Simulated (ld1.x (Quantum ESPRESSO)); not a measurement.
# Pseudopotential generation for Ta: RRKJ, LDA (PZ), scalar-relativistic.

tantalum (Ta), norm-conserving RRKJ (Kleinman–Bylander form), made with ld1.x (Quantum ESPRESSO) 7.5 (LDA (PZ), scalar-relativistic). Core [Xe] 4f14, reference 5d3 6s2 6p0. Waves: 6s (bound): rc 2.30 bohr; 6p (bound, empty): rc 4.05 bohr; 5d (bound): rc 2.55 bohr. Local part: the d channel. Core correction: none. rho0 = 0.01.

All-electron outer shells of the reference configuration (LDA (PZ), scalar-relativistic, ld1.x):

```
shell  level (eV)  outermost node (bohr)  outermost maximum (bohr)
   5p      -39.56                   0.58                      1.13
   4f      -24.93                      –                      0.44
   6s       -5.62                   1.32                      2.74
   5d       -3.79                   0.65                      1.58
   6p       -1.48                   1.59                      3.89
```

(1) Does this generation succeed?

## Answers

(1) No. ld1.x (Quantum ESPRESSO) 7.5 stopped with "compute_chi: n is too large": the Bessel-function wave could not be built (negative determinant in compute_phi), and the routine for χ then failed on it.

The calculation behind this lasted 0.17 s of wall time on one thread (processor not recorded).
